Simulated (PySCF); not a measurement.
Fm²⁺: excitation energy

Fm²⁺ [Rn] 5f12 (high-spin determinant) → Fm²⁺ [Rn] 5f11 7s1 (high-spin determinant), as a difference of total energies. Calculation: PySCF 2.14, in cc-pVDZ-X2C (9s8p6d4f1g, 100 functions); the spin-free X2C one-electron Hamiltonian (Gaussian nucleus). Correlated levels: valence: [Xe] 4f14 5d10 frozen. The calculations carry no spin-orbit coupling.

| method | excitation energy (eV) |
| --- | --- |
| UHF | 1.883 |
| MP2 (valence) | 4.299 |
| SCS-MP2 (valence) | 4.168 |
| CCSD (valence) | 3.516 |
| CCSD(T) (valence) | 3.571 |

Problem. How much does correlation contribute at CCSD(T) (valence)?

Solution. 3.571 − (1.883) = 1.688 eV, measured against UHF.

A first-order spin-orbit estimate (lowest level to lowest level, LS coupling) adds -0.383 eV.

The basis was made for the ground configuration and has no added diffuse functions, so the excitation energy can come out too high.

One determinant can mix LS terms or lose the atom's symmetry, so its energy needn't be that of a pure term.
